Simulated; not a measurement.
A set of 12 reactions (ligand exchange), with CCSD(T)/CBS values in kJ/mol:

| reaction | ΔE |
| --- | --- |
| `SC[NH][GeH3]` + `[SiH3][SiH2]S` → `[SiH3][SiH2][S][GeH3]` + `NCS` | -40.9 |
| `CO[SiH2]S[SiH2]O` + `CO[SiH2]S` → `CO[SiH2]S[SiH2]OC` + `O[SiH2]S` | 8.8 |
| `BC(C)Cl` + `OC[SiH2]Br` → `BOC[SiH2]Br` + `CCCl` | -135.0 |
| `BC=C=C=S` + `O=C[SeH]` → `B[Se]C=O` + `C=C=C=S` | -74.6 |
| `BC=C=C=S` + `O[SiH]([SiH3])Cl` → `BO[SiH]([SiH3])Cl` + `C=C=C=S` | -112.0 |
| `[SiH3]/C=C\S` + `[OH][In]([OH])[SH]` → `[OH][In]([SH])[O][SiH3]` + `C=CS` | -104.3 |
| `CC(C)[SiH3]` + `NC(O)(O)F` → `NC(O)(F)O[SiH3]` + `CCC` | -94.0 |
| `Cl[SiH]1CC1` + H–F → `F[SiH]1CC1` + HCl | -28.5 |
| `NB(O[SiH3])O[SiH3]` + `[OH][GeH]([OH])[OH]` → `[OH][GeH]([OH])[O][SiH3]` + `NB(O)O[SiH3]` | -12.2 |
| `[GeH3][SiH2][GeH2][SiH2][GeH3]` + `BO` → `BO[SiH2][GeH3]` + `[GeH3][SiH2][GeH3]` | -41.4 |
| `OBO` + `[NH2][AlH2]` → `OB[NH][AlH2]` + H₂O | 31.9 |
| `BBCl` + H₂S → `BS` + `BCl` | -110.4 |

Computed with an electronic-structure code on PBE0-D4/def2-TZVP structures; ΔE is electronic, products minus reactants. CCSD(T)/CBS adds triple-zeta CCSD(T) − MP2 to the extrapolated MP2 energy (def2 sets, frozen cores). This one scheme is used for every species. Functionals use def2-TZVPP. B3LYP here is the variant with VWN-RPA as its local correlation; programs differ in this. def2 core potentials past Kr. For Br, Ge, In, Se outer-core shells are correlated without core-valence functions, which leaves a few kJ/mol of doubt a bond. Scalar relativity is left out up to krypton. One conformer a species, not always the lowest. Close contacts that the SMILES don't draw, and that count in the energies: Cl···B 2.13 Å in `BC(C)Cl`.

Q: Give the mean, mean absolute and largest difference (level minus CCSD(T)/CBS, kJ/mol) for: PBE-D4, r2SCAN-D4, B3LYP-D4, ωB97X-V, ωB97M-V, PBE, r2SCAN, PBE0, B3LYP, SCS-MP2/def2-TZVPP, CCSD/def2-TZVPP, HF/def2-QZVPP, MP2/def2-QZVPP, CCSD/CBS(def2). (An estimate is asked.)

A: Computed: 
| level | mean | mean absolute | largest |
| --- | --- | --- | --- |
| PBE-D4 | 6.8 | 7.3 | 22.0 |
| r2SCAN-D4 | 1.7 | 2.6 | 7.4 |
| B3LYP-D4 | 0.1 | 3.7 | 6.8 |
| ωB97X-V | 0.3 | 2.7 | 5.7 |
| ωB97M-V | 0.5 | 2.5 | 5.1 |
| PBE | 5.9 | 6.2 | 20.4 |
| r2SCAN | 1.5 | 2.8 | 7.4 |
| PBE0 | 3.7 | 4.4 | 11.6 |
| B3LYP | -1.4 | 5.5 | -14.9 |
| SCS-MP2/def2-TZVPP | -2.1 | 4.2 | -8.9 |
| CCSD/def2-TZVPP | -1.4 | 3.6 | -6.7 |
| HF/def2-QZVPP | -10.1 | 16.1 | -40.1 |
| MP2/def2-QZVPP | -0.3 | 1.5 | -7.3 |
| CCSD/CBS(def2) | -1.2 | 2.5 | -5.2 |

The largest T1 diagnostic in the set is 0.019, for `C=C=C=S` (customary mark 0.02).

CCSD(T)/CBS is a level of theory with its own doubt, and the functionals carry their triple-zeta basis error, so these figures describe this set and don't rank the functionals.

Wall-clock times of runs on species here (2 to 17 atoms): PBE-D4/def2-TZVPP single point (46 runs), 0.2 to 5.5 s each on 2 to 4 threads, plus one NVIDIA H100 GPU for 4 of the runs; B97M-V/def2-TZVPP single point (36 runs), 0.45 to 21 s each on 2 to 4 threads, plus one NVIDIA H100 GPU for 2 of the runs; CCSD(T)/def2-QZVPP single point (11 runs), 0.75 s to 5.6 min each on 2 to 4 threads, plus one NVIDIA H100 GPU for 2 of the runs; PBE0-D4/def2-TZVP vibrational analysis (34 runs), 0.8 s to 4.3 min each on 2 to 4 threads, plus one NVIDIA H100 GPU for one of the runs. They ran on various AMD EPYC, Arm Neoverse and Intel Xeon processors (where recorded). Some hosts and some GPUs were shared, and the program was a development build.
